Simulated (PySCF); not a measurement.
PySCF input file for C4H6BFO, SMILES O=C1CCCB1F, PBE/def2-TZVP. Coordinates come from a B3LYP-D3(BJ)/def2-SVP optimisation. The structure was generated by enumeration, and PubChem lists no compound with its InChIKey, so it may never have been made. One conformer was computed; it need not be the lowest.

```python
import numpy as np
from pyscf import gto, scf, dft, lo
from pyscf.data import radii
from pyscf.prop.polarizability import rks as pol

mol = gto.M(
    atom='''
    O     1.96398330    0.89235735   -0.10474783
    C     0.95434797    0.22123682   -0.07032876
    C     0.88432687   -1.28759491    0.18304591
    C    -0.53753286   -1.55892486    0.72125072
    C    -1.48938063   -0.56205109    0.00509778
    B    -0.58955099    0.69271995   -0.24022463
    F    -0.97330518    1.91623566   -0.54917471
    H     1.70322822   -1.63635500    0.83047070
    H     1.01805065   -1.77974287   -0.80040111
    H    -0.84008935   -2.60867134    0.59052194
    H    -0.55755202   -1.35959434    1.80612152
    H    -1.75275888   -0.94980629   -1.00212183
    H    -2.44581180   -0.39040531    0.52269290
    ''',
    basis='def2-TZVP',
    charge=0,
    spin=0,
    max_memory=1600,
    verbose=4,
)
mf = dft.RKS(mol, xc='pbe').density_fit(auxbasis='def2-universal-jkfit')
mf.grids.level = 3
mf.conv_tol = 1e-10
mf.max_cycle = 100
mf.kernel()
mf.analyze()

# [left out here: the lines that compute and print the populations, bond orders and multipoles]
```

Log of the run:

```
PySCF version 2.14.0

[INPUT] verbose = 4
[INPUT] num. atoms = 13
[INPUT] num. electrons = 52
[INPUT] charge = 0
[INPUT] spin (= nelec alpha-beta = 2S) = 0
[INPUT] symmetry False subgroup None
[INPUT] Mole.unit = angstrom
[INPUT] Symbol           X                Y                Z      unit          X                Y                Z       unit  Magmom
[INPUT]  1 O      1.963983300000   0.892357350000  -0.104747830000 AA    3.711390550220   1.686310996743  -0.197944710842 Bohr   0.0
[INPUT]  2 C      0.954347970000   0.221236820000  -0.070328760000 AA    1.803456290835   0.418076998470  -0.132902095080 Bohr   0.0
[INPUT]  3 C      0.884326870000  -1.287594910000   0.183045910000 AA    1.671135588894  -2.433201739284   0.345906638122 Bohr   0.0
[INPUT]  4 C     -0.537532860000  -1.558924860000   0.721250720000 AA   -1.015789888354  -2.945941034176   1.362966327945 Bohr   0.0
[INPUT]  5 C     -1.489380630000  -0.562051090000   0.005097780000 AA   -2.814521485932  -1.062122628113   0.009633408043 Bohr   0.0
[INPUT]  6 B     -0.589550990000   0.692719950000  -0.240224630000 AA   -1.114089907566   1.309050986522  -0.453958759075 Bohr   0.0
[INPUT]  7 F     -0.973305180000   1.916235660000  -0.549174710000 AA   -1.839280225820   3.621160587525  -1.037789796437 Bohr   0.0
[INPUT]  8 H      1.703228220000  -1.636355000000   0.830470700000 AA    3.218634863430  -3.092262792563   1.569362177476 Bohr   0.0
[INPUT]  9 H      1.018050650000  -1.779742870000  -0.800401110000 AA    1.923836909435  -3.363226596447  -1.512538887698 Bohr   0.0
[INPUT] 10 H     -0.840089350000  -2.608671340000   0.590521940000 AA   -1.587538791664  -4.929674381602   1.115924737147 Bohr   0.0
[INPUT] 11 H     -0.557552020000  -1.359594340000   1.806121520000 AA   -1.053620617998  -2.569260943109   3.413075020483 Bohr   0.0
[INPUT] 12 H     -1.752758880000  -0.949806290000  -1.002121830000 AA   -3.312234245599  -1.794873759489  -1.893735802148 Bohr   0.0
[...]
pop of  0 O 4px           0.00021
pop of  0 O 4py           0.00015
pop of  0 O 4pz           0.00001
pop of  0 O 3dxy          0.00579
pop of  0 O 3dyz          0.00081
pop of  0 O 3dz^2         0.00214
pop of  0 O 3dxz          0.00188
pop of  0 O 3dx2-y2       0.00278
pop of  0 O 4dxy          0.00039
pop of  0 O 4dyz          0.00001
pop of  0 O 4dz^2         0.00017
pop of  0 O 4dxz          0.00004
pop of  0 O 4dx2-y2       0.00013
pop of  0 O 4f-3          0.00047
pop of  0 O 4f-2          0.00008
pop of  0 O 4f-1          0.00007
pop of  0 O 4f+0          0.00003
pop of  0 O 4f+1          0.00015
pop of  0 O 4f+2          0.00002
pop of  0 O 4f+3          0.00016
pop of  1 C 1s            1.99986
pop of  1 C 2s            0.98722
pop of  1 C 3s            0.00751
pop of  1 C 4s            0.00071
pop of  1 C 5s            0.00016
pop of  1 C 2px           0.99220
pop of  1 C 2py           0.96985
pop of  1 C 2pz           0.75578
pop of  1 C 3px           0.01016
pop of  1 C 3py           0.00733
pop of  1 C 3pz           0.00173
pop of  1 C 4px           0.00109
pop of  1 C 4py           0.00072
pop of  1 C 4pz           0.00018
pop of  1 C 3dxy          0.00146
pop of  1 C 3dyz          0.00107
pop of  1 C 3dz^2         0.00109
pop of  1 C 3dxz          0.00094
pop of  1 C 3dx2-y2       0.00417
pop of  1 C 4dxy          0.00072
pop of  1 C 4dyz          0.00017
pop of  1 C 4dz^2         0.00018
pop of  1 C 4dxz          0.00030
pop of  1 C 4dx2-y2       0.00068
pop of  1 C 4f-3          0.00119
pop of  1 C 4f-2          0.00013
pop of  1 C 4f-1          0.00039
pop of  1 C 4f+0          0.00039
pop of  1 C 4f+1          0.00057
pop of  1 C 4f+2          0.00009
pop of  1 C 4f+3          0.00038
pop of  2 C 1s            1.99985
pop of  2 C 2s            1.03476
pop of  2 C 3s            0.00225
pop of  2 C 4s            0.00143
pop of  2 C 5s            0.00010
pop of  2 C 2px           1.05053
pop of  2 C 2py           1.05541
pop of  2 C 2pz           1.10259
pop of  2 C 3px           0.00331
pop of  2 C 3py           0.00310
pop of  2 C 3pz           0.00175
pop of  2 C 4px           0.00054
pop of  2 C 4py           0.00081
pop of  2 C 4pz           0.00027
pop of  2 C 3dxy          0.00042
pop of  2 C 3dyz          0.00030
pop of  2 C 3dz^2         0.00130
pop of  2 C 3dxz          0.00068
pop of  2 C 3dx2-y2       0.00113
pop of  2 C 4dxy          0.00042
pop of  2 C 4dyz          0.00021
pop of  2 C 4dz^2         0.00019
pop of  2 C 4dxz          0.00030
pop of  2 C 4dx2-y2       0.00019
pop of  2 C 4f-3          0.00041
pop of  2 C 4f-2          0.00006
pop of  2 C 4f-1          0.00042
pop of  2 C 4f+0          0.00022
pop of  2 C 4f+1          0.00013
pop of  2 C 4f+2          0.00050
pop of  2 C 4f+3          0.00007
pop of  3 C 1s            1.99985
pop of  3 C 2s            1.01615
pop of  3 C 3s            0.00192
pop of  3 C 4s            0.00045
pop of  3 C 5s            0.00001
pop of  3 C 2px           0.99690
pop of  3 C 2py           1.08222
pop of  3 C 2pz           1.08627
pop of  3 C 3px           0.00205
pop of  3 C 3py           0.00224
pop of  3 C 3pz           0.00191
pop of  3 C 4px           0.00031
pop of  3 C 4py           0.00036
pop of  3 C 4pz           0.00031
pop of  3 C 3dxy          0.00064
pop of  3 C 3dyz          0.00078
pop of  3 C 3dz^2         0.00081
pop of  3 C 3dxz          0.00049
pop of  3 C 3dx2-y2       0.00077
pop of  3 C 4dxy          0.00022
pop of  3 C 4dyz          0.00004
pop of  3 C 4dz^2         0.00035
pop of  3 C 4dxz          0.00009
pop of  3 C 4dx2-y2       0.00035
pop of  3 C 4f-3          0.00023
pop of  3 C 4f-2          0.00003
pop of  3 C 4f-1          0.00022
pop of  3 C 4f+0          0.00069
pop of  3 C 4f+1          0.00001
pop of  3 C 4f+2          0.00003
pop of  3 C 4f+3          0.00035
pop of  4 C 1s            1.99985
pop of  4 C 2s            1.01829
pop of  4 C 3s            0.00180
pop of  4 C 4s            0.00117
pop of  4 C 5s            0.00007
pop of  4 C 2px           1.10463
pop of  4 C 2py           1.13771
pop of  4 C 2pz           1.07691
pop of  4 C 3px           0.00231
pop of  4 C 3py           0.00162
pop of  4 C 3pz           0.00166
pop of  4 C 4px           0.00045
pop of  4 C 4py           0.00061
pop of  4 C 4pz           0.00031
pop of  4 C 3dxy          0.00070
pop of  4 C 3dyz          0.00028
pop of  4 C 3dz^2         0.00107
pop of  4 C 3dxz          0.00054
pop of  4 C 3dx2-y2       0.00042
pop of  4 C 4dxy          0.00017
pop of  4 C 4dyz          0.00018
pop of  4 C 4dz^2         0.00014
pop of  4 C 4dxz          0.00030
pop of  4 C 4dx2-y2       0.00030
pop of  4 C 4f-3          0.00003
pop of  4 C 4f-2          0.00041
pop of  4 C 4f-1          0.00026
pop of  4 C 4f+0          0.00030
pop of  4 C 4f+1          0.00016
pop of  4 C 4f+2          0.00020
pop of  4 C 4f+3          0.00048
pop of  5 B 1s            1.99957
pop of  5 B 2s            0.79738
pop of  5 B 3s            0.00690
pop of  5 B 4s            0.00039
pop of  5 B 5s            0.00080
pop of  5 B 2px           0.83690
pop of  5 B 2py           0.59694
pop of  5 B 2pz           0.33571
pop of  5 B 3px           0.01222
pop of  5 B 3py           0.01535
pop of  5 B 3pz           0.00360
pop of  5 B 4px           0.00123
pop of  5 B 4py           0.00158
pop of  5 B 4pz           0.00031
pop of  5 B 3dxy          0.00271
pop of  5 B 3dyz          0.00164
pop of  5 B 3dz^2         0.00098
pop of  5 B 3dxz          0.00038
pop of  5 B 3dx2-y2       0.00164
pop of  5 B 4dxy          0.00127
pop of  5 B 4dyz          0.00056
pop of  5 B 4dz^2         0.00039
pop of  5 B 4dxz          0.00017
pop of  5 B 4dx2-y2       0.00109
pop of  5 B 4f-3          0.00047
pop of  5 B 4f-2          0.00019
pop of  5 B 4f-1          0.00049
pop of  5 B 4f+0          0.00042
pop of  5 B 4f+1          0.00026
pop of  5 B 4f+2          0.00018
pop of  5 B 4f+3          0.00048
pop of  6 F 1s            1.99995
pop of  6 F 2s            1.76405
pop of  6 F 3s            0.00272
pop of  6 F 4s            0.00075
pop of  6 F 5s            0.00002
pop of  6 F 2px           1.90742
pop of  6 F 2py           1.75159
pop of  6 F 2pz           1.78941
pop of  6 F 3px           0.00450
pop of  6 F 3py           0.00065
pop of  6 F 3pz           0.00041
pop of  6 F 4px           0.00013
pop of  6 F 4py           0.00021
pop of  6 F 4pz           0.00011
pop of  6 F 3dxy          0.00192
pop of  6 F 3dyz          0.00180
pop of  6 F 3dz^2         0.00106
pop of  6 F 3dxz          0.00023
pop of  6 F 3dx2-y2       0.00271
pop of  6 F 4dxy          0.00024
pop of  6 F 4dyz          0.00021
pop of  6 F 4dz^2         0.00016
pop of  6 F 4dxz          0.00003
pop of  6 F 4dx2-y2       0.00041
pop of  6 F 4f-3          0.00010
pop of  6 F 4f-2          0.00003
pop of  6 F 4f-1          0.00006
pop of  6 F 4f+0          0.00003
pop of  6 F 4f+1          0.00001
pop of  6 F 4f+2          0.00006
pop of  6 F 4f+3          0.00013
pop of  7 H 1s            0.86053
pop of  7 H 2s            0.00519
pop of  7 H 3s            0.00264
pop of  7 H 2px           0.00037
pop of  7 H 2py           0.00015
pop of  7 H 2pz           0.00021
pop of  8 H 1s            0.86005
pop of  8 H 2s            0.00409
pop of  8 H 3s            0.00247
pop of  8 H 2px           0.00011
pop of  8 H 2py           0.00034
pop of  8 H 2pz           0.00043
pop of  9 H 1s            0.87775
pop of  9 H 2s            0.00368
pop of  9 H 3s            0.00244
pop of  9 H 2px           0.00018
pop of  9 H 2py           0.00051
pop of  9 H 2pz           0.00008
pop of  10 H 1s           0.88286
pop of  10 H 2s           0.00357
pop of  10 H 3s           0.00239
pop of  10 H 2px          0.00012
pop of  10 H 2py          0.00007
pop of  10 H 2pz          0.00059
pop of  11 H 1s           0.85031
pop of  11 H 2s           0.00388
pop of  11 H 3s           0.00238
pop of  11 H 2px          0.00016
pop of  11 H 2py          0.00025
pop of  11 H 2pz          0.00042
pop of  12 H 1s           0.85877
pop of  12 H 2s           0.00423
pop of  12 H 3s           0.00246
pop of  12 H 2px          0.00042
pop of  12 H 2py          0.00013
pop of  12 H 2pz          0.00015
 [note: PySCF takes these on meta-Lowdin orbitals]
 ** Mulliken atomic charges  **
charge of    0O =     -0.34989
charge of    1C =      0.25158
charge of    2C =     -0.26365
charge of    3C =     -0.19702
charge of    4C =     -0.35333
charge of    5B =      0.37777
charge of    6F =     -0.23111
charge of    7H =      0.13091
charge of    8H =      0.13252
charge of    9H =      0.11536
charge of   10H =      0.11040
charge of   11H =      0.14261
charge of   12H =      0.13384
Dipole moment(X, Y, Z, Debye): -2.15450, -2.74828,  0.31521
Mulliken charges [-0.2178  0.0359 -0.1267 -0.1898 -0.291   0.2652 -0.177   0.1162  0.11
  0.1098  0.1096  0.1265  0.1293] spin [0. 0. 0. 0. 0. 0. 0. 0. 0. 0. 0. 0. 0.]
lowdin charges [ 0.1818 -0.2568 -0.2115 -0.231  -0.194  -0.5993  0.3836  0.1451  0.1612
  0.1338  0.144   0.1833  0.1597] spin [0. 0. 0. 0. 0. 0. 0. 0. 0. 0. 0. 0. 0.]
meta_lowdin charges [-0.3499  0.2516 -0.2637 -0.197  -0.3533  0.3778 -0.2311  0.1309  0.1325
  0.1154  0.1104  0.1426  0.1338] spin [0. 0. 0. 0. 0. 0. 0. 0. 0. 0. 0. 0. 0.]
IAO charges [-0.3516  0.2288 -0.3277 -0.2564 -0.4543  0.4669 -0.2513  0.1627  0.1622
  0.1449  0.1396  0.172   0.1642] spin [0. 0. 0. 0. 0. 0. 0. 0. 0. 0. 0. 0. 0.]
bond order O1-C2: Mayer 2.081, Wiberg (Lowdin) 2.663
bond order O1-C3: Mayer -0.027, Wiberg (Lowdin) 0.179
bond order C2-C3: Mayer 0.918, Wiberg (Lowdin) 1.149
bond order C2-C4: Mayer 0.016, Wiberg (Lowdin) 0.156
bond order C3-C4: Mayer 0.999, Wiberg (Lowdin) 1.181
bond order C2-C5: Mayer -0.021, Wiberg (Lowdin) 0.139
bond order C3-C5: Mayer 0.007, Wiberg (Lowdin) 0.141
bond order C4-C5: Mayer 0.990, Wiberg (Lowdin) 1.149
bond order O1-B6: Mayer 0.064, Wiberg (Lowdin) 0.228
bond order C2-B6: Mayer 0.966, Wiberg (Lowdin) 1.011
bond order C3-B6: Mayer -0.051, Wiberg (Lowdin) 0.206
bond order C4-B6: Mayer 0.030, Wiberg (Lowdin) 0.232
bond order C5-B6: Mayer 1.024, Wiberg (Lowdin) 1.236
bond order B6-F7: Mayer 1.321, Wiberg (Lowdin) 2.134
bond order C3-H8: Mayer 0.925, Wiberg (Lowdin) 0.844
bond order C3-H9: Mayer 0.915, Wiberg (Lowdin) 0.811
bond order C4-H10: Mayer 0.950, Wiberg (Lowdin) 0.860
bond order C4-H11: Mayer 0.950, Wiberg (Lowdin) 0.845
bond order C5-H12: Mayer 0.901, Wiberg (Lowdin) 0.774
bond order B6-H12: Mayer 0.055, Wiberg (Lowdin) 0.142
bond order C5-H13: Mayer 0.929, Wiberg (Lowdin) 0.819
bond order B6-H13: Mayer 0.025, Wiberg (Lowdin) 0.110
dipole / D [-2.1545 -2.7483  0.3152] traceless quadrupole (Buckingham) / D A [[-4.6968 -3.2966  0.1249]
 [-3.2966 -1.3492  2.0578]
 [ 0.1249  2.0578  6.046 ]]
ESP charges [-0.4634  0.4278 -0.2195 -0.0571 -0.2627  0.3866 -0.2481  0.084   0.0825
  0.0445  0.0548  0.0889  0.0817]
Isotropic polarizability 61.1104030957
Polarizability anisotropy 17.9903402285
```

The run converged.

Cost: very roughly 2.5 core-minutes.
